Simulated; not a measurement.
Born–Oppenheimer molecular dynamics of CH$_{5}$AlCl$_{2}$Si (10 atoms, charge 0, multiplicity 1). It starts from a relaxed structure.

All numbers below come from an electronic-structure code, RKS B3LYP-D4/STO-3G.

```
ensemble                      : NVE (velocity Verlet)
time step                     : 0.5 fs
steps asked                   : 263
starting velocities drawn for : 500 K
masses                        : H 2.014 u
seed                          : 685705
```

First frame:

```xyz
10
Properties=species:S:1:pos:R:3
C -0.763 0.218 1.387
Si 0.278 0.783 -0.076
Al 0.662 -0.934 -1.549
Cl -0.053 -2.865 -1.215
Cl 1.771 -0.727 -3.301
H -0.273 -0.590 1.944
H -0.939 1.046 2.086
H -1.743 -0.153 1.060
H -0.398 1.873 -0.745
H 1.541 1.298 0.412
```

How far do the bonds stretch over the last three quarters of this one trajectory? (Pairs bonded in most of those frames.)


```json
{"bond": "C1–Si2", "mean (Å)": "1.889", "spread (Å)": "0.034", "shortest": "1.83", "longest": "1.93"}
{"bond": "C1–H6", "mean (Å)": "1.100", "spread (Å)": "0.031", "shortest": "1.05", "longest": "1.15"}
{"bond": "C1–H7", "mean (Å)": "1.100", "spread (Å)": "0.016", "shortest": "1.08", "longest": "1.12"}
{"bond": "C1–H8", "mean (Å)": "1.100", "spread (Å)": "0.019", "shortest": "1.07", "longest": "1.13"}
{"bond": "Si2–Al3", "mean (Å)": "2.299", "spread (Å)": "0.027", "shortest": "2.25", "longest": "2.34"}
{"bond": "Si2–H9", "mean (Å)": "1.451", "spread (Å)": "0.014", "shortest": "1.42", "longest": "1.48"}
{"bond": "Si2–H10", "mean (Å)": "1.453", "spread (Å)": "0.047", "shortest": "1.38", "longest": "1.52"}
{"bond": "Al3–Cl4", "mean (Å)": "2.088", "spread (Å)": "0.012", "shortest": "2.07", "longest": "2.11"}
{"bond": "Al3–Cl5", "mean (Å)": "2.087", "spread (Å)": "0.014", "shortest": "2.06", "longest": "2.11"}
```

Mean temperature of the second half: 238 K. The conserved energy stayed within 0.17 meV per atom of its start (net change 0.1 meV per atom), so the integration is sound. The temperature averaged 0.48 of the 500 K drawn at the start: a run that starts near a minimum puts about half its kinetic energy into the potential. A run of 0.13 ps of so small a system gives no equilibrium averages. Limits of this set-up: minimal basis.

The run took 7.9 min on 1 thread of Arm Neoverse V1 (shared host), peak memory 0.1 GiB.
